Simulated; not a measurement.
Consider the formal exchange of groups at a B–N bond: `BNB(C)N` + `B1C=C1` → `BB1C=C1` + `CB(N)N`.

Computed with an electronic-structure code on PBE0-D4/def2-TZVP structures; ΔE is electronic, products minus reactants. CCSD(T)/CBS adds triple-zeta CCSD(T) − MP2 to the extrapolated MP2 energy (def2 sets, frozen cores). This one scheme is used for every species. Each species was taken in one conformer, which may not be the lowest.

`BNB(C)N`:

Cartesian coordinates in Å:
```
B -2.007 0.869 -0.238
N -1.076 -0.132 0.049
B 0.383 -0.075 0.019
C 1.201 -1.369 0.388
N 1.025 1.116 -0.333
H -3.180 0.637 -0.159
H -1.630 1.961 -0.564
H -1.455 -1.029 0.317
H 0.932 -2.202 -0.271
H 2.283 -1.236 0.325
H 0.968 -1.697 1.407
H 2.024 1.196 -0.367
H 0.531 1.959 -0.573
```

`B1C=C1`:

```xyz
6

B    -0.545    0.613   -0.390
C    -0.249   -0.419    0.609
C     0.723   -0.113   -0.270
H    -1.255    1.411   -0.898
H    -0.413   -1.084    1.446
H     1.739   -0.408   -0.497
```

`BB1C=C1`:

Cartesian coordinates in Å:
```
B -1.619 -0.468 0.141
B -0.061 -0.018 0.005
C 1.057 0.730 -0.627
C 1.367 -0.029 0.415
H -2.395 0.145 0.818
H -2.049 -1.429 -0.430
H 1.496 1.401 -1.352
H 2.204 -0.331 1.029
```

`CB(N)N`:

Cartesian coordinates in Å:
```
C -0.698 1.146 0.305
B 0.119 -0.163 -0.041
N 0.604 -0.363 -1.357
N 0.340 -1.140 0.959
H -0.588 1.444 1.351
H -0.405 1.999 -0.313
H -1.767 0.981 0.133
H 1.101 -1.182 -1.659
H 0.465 0.313 -2.084
H 0.010 -1.024 1.899
H 0.819 -2.010 0.807
```

```tsv
species	CCSD(T)/def2-SVP energy (Eh)
`BNB(C)N`	-201.50697
`B1C=C1`	-102.40085
`BB1C=C1`	-127.72064
`CB(N)N`	-176.13267
```

Question: Work out ΔE.

Answer: ΔE = (-127.72064) + (-176.13267) − (-201.50697) − (-102.40085) = 0.05451 Eh = +143.1 kJ/mol. CCSD(T)/CBS gives +125.0 kJ/mol.

Largest T1 diagnostic among the species: 0.013.

From r2SCAN to r2SCAN0 (25 % exact exchange), in def2-TZVPP and without D4, ΔE moves by +3.9 kJ/mol. At CCSD(T), def2-SVP lies +18.1 kJ/mol from the extrapolated value and def2-TZVPP +1.8 kJ/mol. Leaving LDA and LC-ωPBE aside and taking each functional with its dispersion term where it has one, the values, not all of them listed here, spread over 13.3 kJ/mol, from PBE-D4 to ωB97M-V. LDA lies +8.9 kJ/mol from PBE without D4.

Wall times of runs on species here (6 to 13 atoms): LC-wPBE/def2-TZVPP single point (3 runs), 0.9 to 3.6 s each; PBE0-D4/def2-TZVPP single point (4 runs), 0.85 to 4.5 s each; CCSD(T)/def2-SVP single point (4 runs), 0.35 to 7 s each; wB97M-V/def2-TZVPP single point (4 runs), 3.2 to 14 s each; PBE0-D4/def2-TZVP relaxation (4 runs), 4.5 to 66 s each; PBE0-D4/def2-TZVP vibrational analysis (4 runs), 16 s to 2.9 min each. They ran on 2 to 4 threads of various AMD EPYC and Arm Neoverse processors. The hosts were shared with other jobs. The program was a development build.
